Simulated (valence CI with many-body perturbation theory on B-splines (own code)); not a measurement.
E1 line list for Ds⁵⁺

Method: configuration interaction combined with many-body perturbation theory (CI+MBPT): five valence electrons over a frozen Dirac-Fock core [Rn] 5f14, a basis of 7 s, 7 p, 8 d, 6 f, 4 g, 1 h functions for each j, with the one-electron correlation potential Σ1 (screened to all orders), the two-electron term Σ2, the three-electron term Σ3, Breit, model QED; selected single and double excitations, second order for the rest, scaled by the run's own slope (own B-spline code, finite nucleus).

No measured spectrum was set against this ion. As an estimate, terms of the open shell hold to 2 to 4 % of their energy, and close levels can change places; different configurations can be misplaced against each other by 1,000 to 8,000 cm⁻¹. Among the levels kept, up to 1800 cm⁻¹ of a level comes from second order outside the variational space, and about a tenth of that is noise between levels of different J, which matters for small intervals.

Lines 251 to 300 of 556 in falling wavelength, among levels below 211140 cm⁻¹, chosen from the strongest by gf and those to the six lowest levels. Wavelengths and rates use the calculated energies, so an error of 2000 cm⁻¹ moves a line at 71.65 nm by 1.4 % and its rate by three times that or more. Electric multipoles are in the length gauge, E1 and E2 with the static RPA response of the core. Weak lines are less certain than strong ones. Lines between different terms over intervals too small for the method are left out, as are lines whose strength nearly cancels. Where a level lies close to another of its J and parity, the split of strength between their lines is uncertain. The highest levels of a list are the least certain.

Levels are named by their leading jj configuration (3d3/2^4 stands for four electrons in 3d with j = 3/2), which in mixed levels can hold well under half, so a name can repeat and another be missing. Letters in brackets count levels of one name in rising energy.

| λ vac (nm) | Upper | Lower | A (s⁻¹) | log gf | Branch % |
| --- | --- | --- | --- | --- | --- |
| 71.65 | (6d3/2^3 6d5/2 7p3/2) J=11/2 | (6d3/2^2 6d5/2^3) J=9/2 [b] | 1.76e+08 | -0.79 | 2.4 |
| 71.52 | (6d3/2^2 6d5/2^2 7p1/2) J=7/2 [e] | (6d3/2^2 6d5/2^3) J=5/2 [a] | 2.14e+08 | -0.88 | 6.3 |
| 71.50 | (6d3/2^3 6d5/2 7p3/2) J=3/2 [c] | (6d3/2^3 6d5/2 7s) J=5/2 [b] | 1.85e+09 | -0.25 | 23.7 |
| 71.44 | (6d3/2^3 7s 7p1/2) J=3/2 [a] | (6d3/2^3 6d5/2^2) J=5/2 [a] | 1.20e+08 | -1.44 | 19.6 |
| 71.40 | (6d3/2^2 6d5/2^2 7p1/2) J=9/2 [b] | (6d3/2^3 6d5/2^2) J=7/2 [a] | 5.22e+08 | -0.40 | 22.4 |
| 71.34 | (6d3/2^2 6d5/2^2 7p1/2) J=7/2 [a] | (6d3/2^3 6d5/2^2) J=5/2 [a] | 4.82e+08 | -0.53 | 26.4 |
| 71.25 | (6d3/2 6d5/2^3 7p1/2) J=7/2 [a] | (6d3/2^2 6d5/2^3) J=9/2 [a] | 5.32e+08 | -0.49 | 19.5 |
| 71.19 | (6d3/2^3 6d5/2 7p3/2) J=9/2 [a] | (6d3/2^2 6d5/2^3) J=9/2 [b] | 2.01e+08 | -0.82 | 4.8 |
| 71.19 | (6d3/2 6d5/2^3 7p1/2) J=11/2 [a] | (6d3/2^2 6d5/2^3) J=11/2 | 3.10e+08 | -0.55 | 19.8 |
| 71.17 | (6d3/2^3 6d5/2 7p3/2) J=7/2 [b] | (6d3/2^2 6d5/2^3) J=7/2 [c] | 3.93e+08 | -0.62 | 4.2 |
| 71.15 | (6d3/2 6d5/2^3 7p1/2) J=13/2 | (6d3/2^2 6d5/2^3) J=13/2 | 1.03e+09 | 0.04 | 42.6 |
| 71.05 | (6d3/2 6d5/2^3 7p1/2) J=9/2 [a] | (6d3/2^2 6d5/2^3) J=7/2 [a] | 5.53e+08 | -0.38 | 34.9 |
| 70.95 | (6d3/2^3 6d5/2 7p3/2) J=5/2 [d] | (6d3/2^3 6d5/2 7s) J=5/2 [b] | 1.24e+09 | -0.25 | 14.0 |
| 70.92 | (6d3/2^3 7s 7p1/2) J=3/2 [b] | (6d3/2^3 6d5/2^2) J=1/2 | 7.10e+08 | -0.67 | 13.1 |
| 70.90 | (6d3/2 6d5/2^3 7p1/2) J=11/2 [b] | (6d3/2^2 6d5/2^3) J=13/2 | 1.64e+08 | -0.83 | 4.9 |
| 70.90 | (6d3/2 6d5/2^3 7p1/2) J=5/2 [c] | (6d3/2^3 6d5/2 7s) J=3/2 [b] | 6.93e+08 | -0.50 | 8.7 |
| 70.89 | (6d3/2 6d5/2^3 7p1/2) J=9/2 [c] | (6d3/2^3 6d5/2 7s) J=7/2 [a] | 1.75e+08 | -0.88 | 6.4 |
| 70.86 | (6d3/2^2 6d5/2^2 7p1/2) J=9/2 [c] | (6d3/2^3 6d5/2^2) J=11/2 | 4.50e+08 | -0.47 | 17.4 |
| 70.65 | (6d3/2^2 6d5/2 7s 7p1/2) J=3/2 [a] | (6d3/2^3 6d5/2 7s) J=1/2 | 9.65e+08 | -0.54 | 22.7 |
| 70.64 | (6d3/2^2 6d5/2^2 7p1/2) J=11/2 [b] | (6d3/2^3 6d5/2^2) J=9/2 | 7.49e+08 | -0.17 | 17.3 |
| 70.58 | (6d3/2^3 6d5/2 7p3/2) J=9/2 [b] | (6d3/2^2 6d5/2^3) J=7/2 [c] | 8.33e+08 | -0.21 | 6.6 |
| 70.47 | (6d3/2^3 6d5/2 7p3/2) J=5/2 [d] | (6d3/2^2 6d5/2^3) J=7/2 [d] | 3.53e+08 | -0.80 | 4.0 |
| 70.46 | (6d3/2^2 6d5/2 7s 7p1/2) J=5/2 [b] | (6d3/2^3 6d5/2 7s) J=7/2 [a] | 2.88e+08 | -0.89 | 6.4 |
| 70.44 | (6d3/2^3 6d5/2 7p3/2) J=3/2 [a] | (6d3/2^2 6d5/2^3) J=1/2 [a] | 3.61e+08 | -0.97 | 3.6 |
| 70.33 | (6d3/2^2 6d5/2 7s 7p1/2) J=5/2 [a] | (6d3/2^3 6d5/2 7s) J=3/2 [a] | 3.54e+08 | -0.80 | 17.2 |
| 70.31 | (6d3/2 6d5/2^3 7p1/2) J=11/2 [a] | (6d3/2^2 6d5/2^3) J=9/2 [a] | 3.01e+08 | -0.57 | 19.2 |
| 70.27 | (6d3/2^2 6d5/2^2 7p1/2) J=1/2 [b] | (6d3/2^4 7s) J=1/2 | 1.27e+09 | -0.73 | 42.8 |
| 70.22 | (6d3/2^2 6d5/2 7s 7p1/2) J=5/2 [c] | (6d3/2^3 6d5/2 7s) J=3/2 [b] | 3.06e+08 | -0.87 | 7.2 |
| 70.10 | (6d3/2 6d5/2^3 7p1/2) J=7/2 [c] | (6d3/2^2 6d5/2^3) J=7/2 [b] | 8.41e+08 | -0.30 | 15.8 |
| 70.06 | (6d3/2^3 6d5/2 7p3/2) J=5/2 [c] | (6d3/2^2 6d5/2^3) J=7/2 [b] | 5.74e+08 | -0.60 | 5.4 |
| 70.06 | (6d3/2^2 6d5/2^2 7p1/2) J=5/2 [d] | (6d3/2^3 6d5/2^2) J=7/2 [a] | 4.97e+07 | -1.66 | 2.7 |
| 70.01 | (6d3/2 6d5/2^3 7p1/2) J=3/2 [b] | (6d3/2^3 6d5/2 7s) J=3/2 [b] | 3.72e+08 | -0.96 | 8.0 |
| 70.01 | (6d3/2^3 6d5/2 7p3/2) J=9/2 [b] | (6d3/2^2 6d5/2^3) J=9/2 [b] | 1.42e+08 | -0.98 | 1.1 |
| 69.97 | (6d3/2^2 6d5/2^2 7p1/2) J=7/2 [c] | (6d3/2^3 6d5/2^2) J=7/2 [a] | 1.08e+08 | -1.20 | 4.7 |
| 69.94 | (6d3/2^2 6d5/2 7s 7p1/2) J=9/2 [a] | (6d3/2^2 6d5/2^3) J=7/2 [b] | 3.04e+08 | -0.65 | 11.7 |
| 69.93 | (6d3/2^3 6d5/2 7p3/2) J=7/2 [c] | (6d3/2^2 6d5/2^3) J=7/2 [c] | 3.64e+08 | -0.67 | 3.5 |
| 69.93 | (6d3/2^2 6d5/2^2 7p1/2) J=7/2 [d] | (6d3/2^3 6d5/2^2) J=5/2 [b] | 6.39e+08 | -0.43 | 18.9 |
| 69.92 | (6d3/2 6d5/2^3 7p1/2) J=11/2 [c] | (6d3/2^2 6d5/2^3) J=9/2 [b] | 4.24e+08 | -0.43 | 11.1 |
| 69.84 | (6d3/2^3 6d5/2 7p3/2) J=11/2 | (6d3/2^3 6d5/2 7s) J=9/2 | 2.73e+09 | 0.38 | 37.9 |
| 69.80 | (6d3/2^2 6d5/2^2 7p1/2) J=5/2 [d] | (6d3/2^3 6d5/2^2) J=3/2 [a] | 7.70e+08 | -0.47 | 42.2 |
| 69.67 | (6d3/2^2 6d5/2^2 7p1/2) J=11/2 [b] | (6d3/2^3 6d5/2^2) J=11/2 | 2.48e+09 | 0.34 | 57.3 |
| 69.66 | (6d3/2 6d5/2^3 7p1/2) J=9/2 [b] | (6d3/2^2 6d5/2^3) J=11/2 | 5.95e+08 | -0.36 | 21.7 |
| 69.63 | (6d3/2^3 6d5/2 7p3/2) J=9/2 [a] | (6d3/2^2 6d5/2^3) J=7/2 [b] | 1.96e+08 | -0.85 | 4.7 |
| 69.54 | (6d3/2^2 6d5/2 7s 7p1/2) J=1/2 | (6d3/2^3 6d5/2 7s) J=3/2 [a] | 8.85e+08 | -0.89 | 68.0 |
| 69.43 | (6d3/2^3 6d5/2 7p1/2) J=7/2 [b] | (6d3/2^4 6d5/2) J=5/2 | 2.10e+09 | 0.08 | 66.9 |
| 69.40 | (6d3/2^2 6d5/2^2 7p1/2) J=3/2 [c] | (6d3/2^4 7s) J=1/2 | 2.54e+08 | -1.13 | 10.3 |
| 69.32 | (6d3/2^2 6d5/2^2 7p1/2) J=9/2 [c] | (6d3/2^3 6d5/2^2) J=7/2 [a] | 6.45e+08 | -0.33 | 24.9 |
| 69.30 | (6d3/2 6d5/2^3 7p1/2) J=5/2 [a] | (6d3/2^2 6d5/2^3) J=5/2 [a] | 7.23e+08 | -0.51 | 23.6 |
| 69.29 | (6d3/2 6d5/2^3 7p1/2) J=7/2 [b] | (6d3/2^2 6d5/2^3) J=7/2 [a] | 5.27e+08 | -0.52 | 16.2 |
| 69.28 | (6d3/2^3 6d5/2 7p3/2) J=1/2 [d] | (6d3/2^3 6d5/2 7s) J=3/2 [b] | 7.63e+08 | -0.96 | 14.4 |

Task: How does gf follow from A for the line at 69.84 nm?

Result: gf = 1.4992 × (2J+1)_upper × A / σ², with σ = 143192 cm⁻¹ and 2J+1 = 12: gf = 2.39.

Timing: the calculation behind this took 16 min (wall time) on one thread of Intel Xeon at 2.3 GHz. The host was shared with other jobs, which can slow a run.
